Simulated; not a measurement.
Reactions of C2H9BSi (`CB(C)[SiH3]`).

Isolated molecules relaxed with PBE0-D4/def2-TZVP; ΔE leaves out vibrations. CBS: MP2 limit from def2 TZ/QZ plus the TZ coupled-cluster correction, frozen cores. This one scheme is used for every species. No spin–orbit coupling; open shells (•) take unrestricted orbitals. Each species was taken in one conformer, which may not be the lowest.

(1) Order these by ΔE at CCSD(T)/CBS, lowest first. (An estimate is asked.)
A. `CB(C)[SiH3]` + `BN[SiH2]F` → `BN([SiH3])[SiH2]F` + `CBC`
B. `CB(C)[SiH3]` + H₂ → `CB[SiH3]` + CH₄
C. `CB(C)[SiH3]` + CH₃NH₂ → `CNB(C)[SiH3]` + CH₄
D. `CB(C)[SiH3]` + H₂S → `CB([SiH3])S` + CH₄
E. `CB(C)[SiH3]` → `C[B][SiH3]`• + `[CH3]`•
F. `CB(C)[SiH3]` + H–F → `CB(F)[SiH3]` + CH₄
G. `CB(C)[SiH3]` + H₂S → `CB(C)S` + SiH₄

Largest T1 diagnostic: 0.014, for `C[B][SiH3]`•.

Results:

(1) C (-36.2 kcal/mol), F (-33.3 kcal/mol), G (-27.4 kcal/mol), D (-24.5 kcal/mol), A (-14.0 kcal/mol), B (-4.1 kcal/mol), E (+103.9 kcal/mol).

Wall-clock times of runs on species here: PBE0-D4/def2-TZVP vibrational analysis (16 runs), 0.15 s to 4.3 min each. They ran on 2 to 4 threads of AMD EPYC 7R32 or Arm Neoverse V2 (where recorded). Some shared hosts; development build.
